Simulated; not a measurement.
CH6BClOSi can be A, `COB([SiH3])Cl`, or B, `CB(Cl)O[SiH3]`.

Program: an electronic-structure code. Geometries: PBE0-D4/def2-TZVP. ΔE: electronic, gas phase. CCSD(T)/CBS is the MP2 limit (def2-TZVPP, def2-QZVPP) plus CCSD(T) − MP2 in def2-TZVPP, frozen cores. Functionals use def2-TZVPP. B3LYP here is the variant with VWN-RPA as its local correlation; programs differ in this. One conformer a species, not always the lowest.

Q: Which is lower in electronic energy at CCSD(T)/CBS, and by how much? (An estimate is asked.)

A: the program gave: B, by 49.7 kcal/mol.

Q: Give E(B) − E(A) in kcal/mol with PBE0-D4, HF/def2-TZVPP, MP2/def2-TZVPP, ωB97M-V, CCSD(T)/def2-TZVPP, B3LYP-D4, B3LYP. (An estimate is asked.)

A: The calculation gave: PBE0-D4 -46.4, HF/def2-TZVPP -53.1, MP2/def2-TZVPP -51.9, ωB97M-V -50.0, CCSD(T)/def2-TZVPP -48.9, B3LYP-D4 -48.1, B3LYP -47.8. None reverses the order clearly.

Largest T1 diagnostic: 0.013.

In def2-TZVPP, CCSD(T) changes the Hartree–Fock value by +4.2 kcal/mol (the triples alone add +0.9 kcal/mol) and MP2 changes it by +1.3 kcal/mol. From PBE to PBE0 (25 % exact exchange), in def2-TZVPP and without D4, E(B) − E(A) moves by −2.8 kcal/mol.

Wall-clock times of runs on species here (11 atoms): PBE0-D4/def2-TZVPP single point (2 runs), 3.4 to 3.8 s each; CCSD(T)/def2-TZVPP single point (2 runs), 2.8 to 2.9 min each. They ran on 4 threads of Arm Neoverse V2 (where recorded). Some hosts were shared, so the times are rough. The program was a development build.
